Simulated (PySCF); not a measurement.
Al(H)2(F)(NH3) (AlFH₅N), SMILES N.[F][AlH2] (of its parts, which are bonded in the computed structure), neutral, multiplicity 1. Atoms are numbered in the order given.

```xyz
8

Al     0.6206    -0.3289     0.0000
H      1.4032    -0.2847     1.3810
H      1.4032    -0.2847    -1.3810
F     -0.7984    -1.2366     0.0000
N     -0.3146     1.5027     0.0000
H     -0.9095     1.5848    -0.8203
H      0.3321     2.2864     0.0000
H     -0.9095     1.5848     0.8203
```
Charge 0, spin multiplicity 1.

Coordinates come from a B3LYP-D3(BJ)/def2-TZVP optimisation.

All values below come from HF/def2-TZVPD run with PySCF.

Isolated molecule, no solvent.

Computed frontier levels, gap, dipole moment and polarisability:
| Quantity | Result |
|---|---|
| highest occupied level | -10.81 eV |
| lowest empty level | 1.16 eV |
| orbital gap | 11.98 eV |
| dipole moment | 5.80 D |
| quadrupole, principal values (traceless, Buckingham form, about the centre of nuclear charge) | -6.83, -4.41, 11.24 D·Å |
| mean static polarisability | 36.7 bohr³ (5.44 Å³) |
| polarisability, principal values | 34.5, 37.6, 38.0 bohr³ |
